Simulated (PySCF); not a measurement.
AlAsFH₅, neutral, multiplicity 1.

```xyz
8

Al    -0.6136    -1.5395     0.0000
H     -1.3601    -1.5983     1.3976
H     -1.3601    -1.5983    -1.3976
F      1.0082    -2.0057     0.0000
As     0.0260     1.0860     0.0000
H      0.8811     1.6098     1.1355
H      0.8811     1.6098    -1.1355
H     -0.9974     2.2046     0.0000
```

Geometry: B3LYP-D3(BJ)/def2-SVP.

These are KT2/pcSseg-1 in PySCF values and carry that method's errors. Non-relativistic, no solvent.

Computed absolute GIAO shielding of each atom: isotropic value and principal components (ppm):
```json
[
 {"atom": "Al1", "σ(iso)": "437.5", "σ11": "375.2", "σ22": "455.5", "σ33": "481.8", "span": "106.6"},
 {"atom": "H2", "σ(iso)": "26.4", "σ11": "23.3", "σ22": "24.8", "σ33": "31.0", "span": "7.8"},
 {"atom": "H3", "σ(iso)": "26.4", "σ11": "23.3", "σ22": "24.8", "σ33": "31.0", "span": "7.8"},
 {"atom": "F4", "σ(iso)": "353.3", "σ11": "307.6", "σ22": "371.1", "σ33": "381.3", "span": "73.7"},
 {"atom": "As5", "σ(iso)": "1808.8", "σ11": "1772.9", "σ22": "1813.4", "σ33": "1839.9", "span": "67.0"},
 {"atom": "H6", "σ(iso)": "27.7", "σ11": "21.7", "σ22": "21.9", "σ33": "39.4", "span": "17.7"},
 {"atom": "H7", "σ(iso)": "27.7", "σ11": "21.7", "σ22": "21.9", "σ33": "39.4", "span": "17.7"},
 {"atom": "H8", "σ(iso)": "27.8", "σ11": "21.5", "σ22": "22.1", "σ33": "39.8", "span": "18.3"}
]
```
